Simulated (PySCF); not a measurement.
Checking a proposed structure

A compound C5H9FO2Si gives the data below (simulated from a calculation) and was assigned the structure `C/C(=C/C=O)O[SiH2]CF`.

¹³C{¹H} NMR (computed): δ 191.6 (CH), 174.0 (C), 145.8 (CH), 93.6 (CH2), 35.1 (CH2).

¹H NMR (400 MHz, computed): δ 10.46 (d, 1H), 6.47 (d, 1H), 5.10 (s, 2H), 4.99 (m, 2H), 3.23 (m, 2H), 2.15 (br s, 1H).

- σ from GIAO-PBE0/pcSseg-1
- geometry: GFN2-xTB
- run in PySCF 2.14
- gas phase, non-relativistic, one computed conformer, equivalent nuclei averaged

Shifts are taken against calculated references (same method and geometry level): ¹H and ¹³C against TMS.

Task: Compare with the shifts computed for the proposed structure, pairing carbons in order of shift.

Result: Numbering as in the mapped SMILES `[CH3:1]/[C:2](=[CH:3]/[CH:4]=[O:5])[O:6][SiH2:7][CH2:8][F:9]`. Each H is labelled by its parent atom.

| atom | computed for proposal | given list | difference |
| --- | --- | --- | --- |
| C4 | 191.0 | 191.6 | -0.6 |
| C2 | 172.7 | 174.0 | -1.3 |
| C3 | 119.2 | 145.8 | -26.6 |
| C8 | 76.4 | 93.6 | -17.2 |
| C1 | 23.4 | 35.1 | -11.7 |

The rms difference is 15.1 ppm and the largest -26.6 ppm at C3 (β carbon of an enol-ether or enamine type C=C). The carbon types in order of shift don't match either: CH, C, CH, CH2, CH3 for the proposal against CH, C, CH, CH2, CH2 in the data. The proposal doesn't fit.

Task: Which isomer fits?

Result: SMILES O=C/C=C(\CCF)[SiH2]O.

Carbon types of the structure: 1 × C, 2 × CH, 2 × CH2, leaving 3 H on heteroatoms. δC 174.0: β carbon of a C=C–C=O unit; conjugation with the carbonyl draws π density from the β position. δC 145.8: α carbon of a C=C–C=O unit; an sp2 carbon of a C=C bond. δC 93.6: sp3 CH2 bonded to F; deshielded by the electronegative neighbour. δH 10.46: hydrogen on an aldehyde carbonyl carbon; deshielded by the polar, anisotropic C=O bond.

Other isomers checked: C=C(C)[SiH2][C@H](F)C(=O)O (rms 15.5 ppm); CC(=O)C[SiH2]O/C=C/F (rms 28.5 ppm).

This is the structure that produced the data.

OH/NH shifts are gas-phase values; hydrogen bonding in solution moves them, usually downfield. Splittings by ¹⁹F in the carbon and heteronuclear signals aren't shown, as no couplings were computed. Shifts are as computed. Against solution values, carbons near 30 ppm lie about +3 ppm off and those near 130 ppm about +5 ppm. Of 1211 compounds with measured shifts, 218 miss one by over three times the rms of a fit or turn the order of signals round; such compounds aren't used in these exercises. No couplings were computed; multiplicities are counted from neighbouring protons, with m where these are inequivalent, close in shift, in a saturated or five-membered ring or joined by F or P, and br s for small geminal =CH2 splittings.

Timing: 4 timed runs behind this (PBE0/pcSseg-1 NMR shielding; inputs of 18 atoms) took 34 to 73 s of wall time each, on one thread of various Arm Neoverse processors. The hosts were shared with other jobs.
